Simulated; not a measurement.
Two structures of CH3Cl3FSi, doublet, reached by relaxing down either side of one saddle point (PBE0-D4/def2-TZVP). Energies are electronic, without zero-point energy. Computed with an electronic-structure code (basis: def2-TZVPP and def2-QZVPP); correlated methods freeze the cores; orbitals are unrestricted. Extrapolation: Hartree–Fock as exp(−7.88 √X), correlation as X^−2.97. First:

```tsv
atom	x (Å)	y (Å)	z (Å)
H1	-0.1913	0.0544	-1.1823
Si2	0.5835	1.2866	-0.9872
Cl3	0.8042	2.2225	-2.7792
Cl4	-0.3957	2.5226	0.2903
Cl5	2.4174	0.8386	-0.2425
C6	-0.8520	-1.7690	1.0920
F7	-0.1485	-0.7573	1.5970
H8	-0.2980	-2.6881	0.9558
H9	-1.9197	-1.7103	1.2559
```

Second:

H1  (-0.972, -1.585, -0.271)
Si2  (0.687, 1.488, -1.036)
Cl3  (0.806, 2.295, -2.918)
Cl4  (-0.233, 2.833, 0.196)
Cl5  (2.579, 1.119, -0.361)
C6  (-0.802, -1.600, 0.807)
F7  (-0.079, -0.478, 1.162)
H8  (-0.231, -2.488, 1.084)
H9  (-1.756, -1.585, 1.337)
(Å)

(1) Which bonds change from the first to the second?

(2) Give the saddle point's structure and its height above each. (Judge from chemistry; the value comes from the calculation.)

No T1 diagnostic of these runs exceeds 0.013. ⟨S²⟩ of the unrestricted Hartree–Fock references: 0.75 to 0.78 (a pure state has 0.75). The end structure is not quite a true minimum (one mode of 25i cm⁻¹).

## Answers

(1) SiHCl₃ ([Cl][SiH]([Cl])[Cl]) + CH₂F ([CH2][F]) → SiCl₃ ([Cl][Si]([Cl])[Cl]) + CH₃F ([CH3][F]); bonds formed: H1–C6; bonds broken: H1–Si2.

(2) Computed: 0.445 eV above the first and 0.952 eV above the second (CCSD(T) at an estimated basis limit (MP2 extrapolated from triple and quadruple zeta, plus CCSD(T) − MP2 in triple zeta)).
```
9
angstrom
H -0.1038 -0.1689 -0.0384
Si 0.5599 1.1431 -0.6878
Cl 0.1784 1.1795 -2.6951
Cl -0.2244 2.8229 0.1639
Cl 2.5797 1.1274 -0.4001
C -0.6995 -1.3983 0.7479
F -0.3486 -1.1566 2.0178
H -0.1728 -2.2453 0.3153
H -1.7690 -1.3039 0.5765
```

Radical steps of this kind take place in plasma deposition and etching.

Labels in which every atom is bracketed show which atoms are joined, not bond orders.

For scale, one of the runs: CCSD(T)/def2-TZVPP, 272 basis functions, launched by `dft run in.yaml --threads 5 --pin off --events-out ev --progress --plain --max-ram 66560MiB --backend cuda --devices 0, --max-vram 37GiB`. Hardware: 5 CPU threads of an AMD EPYC 7R13 and a share of one NVIDIA H100, shared host. Wall time 45 s; peak host memory 0.89 GiB.
